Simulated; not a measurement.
Isolated molecules relaxed with PBE0-D4/def2-TZVP; ΔE leaves out vibrations. CBS: MP2 limit from def2 TZ/QZ plus the TZ coupled-cluster correction, frozen cores. Functionals use def2-TZVPP. HSE06 is defined as in plane-wave codes. Each species was taken in one conformer, which may not be the lowest.

Consider the substitution at a C–S bond: `CSC1(F)CO1` + `N=C[SiH3]` → `C/N=C\[SiH3]` + `FC1(S)CO1`.

Problem. Is it downhill or uphill in electronic energy at CCSD(T)/CBS, and by how much? (An estimate is asked.)

Solution. The calculation gave: Uphill: ΔE = +5.4 kcal/mol.

Problem. What do these levels give: LDA (SPW92), BLYP-D4, PBE0-D4, HSE06-D4, BHLYP-D4, B2PLYP, r2SCAN, LC-ωPBE, CCSD/def2-SVP, CCSD(T)/def2-SVP, HF/def2-QZVPP, MP2/CBS(def2)? (Estimate.)

Solution. The program gave: LDA (SPW92) 1.1, BLYP-D4 3.8, PBE0-D4 4.0, HSE06-D4 4.0, BHLYP-D4 4.8, B2PLYP 4.7, r2SCAN 4.0, LC-ωPBE 4.7, CCSD/def2-SVP 2.2, CCSD(T)/def2-SVP 2.1, HF/def2-QZVPP 5.8, MP2/CBS(def2) 5.9 kcal/mol.

Largest T1 diagnostic among the species: 0.012.

Leaving LDA and LC-ωPBE aside and taking each functional with its dispersion term where it has one, the values, not all of them listed here, spread over 1.6 kcal/mol, from PBE-D4 to ωB97M-V. LDA lies −2.4 kcal/mol from PBE without D4. From BLYP to BHLYP (50 % exact exchange), in def2-TZVPP and without D4, ΔE moves by +0.8 kcal/mol. At CCSD(T), def2-SVP lies −3.4 kcal/mol from the extrapolated value and def2-TZVPP −0.8 kcal/mol.

Wall times of runs on species here (8 to 11 atoms): BLYP-D4/def2-TZVPP single point (4 runs), 1.4 to 3 s each; BHLYP-D4/def2-TZVPP single point (4 runs), 1.9 to 4.2 s each; wB97M-V/def2-TZVPP single point (4 runs), 7 to 17 s each; CCSD(T)/def2-TZVPP single point (4 runs), 20 s to 8.3 min each. They ran on 2 to 4 threads of Arm Neoverse V1 or Arm Neoverse V2. The hosts were shared with other jobs. The program was a development build.
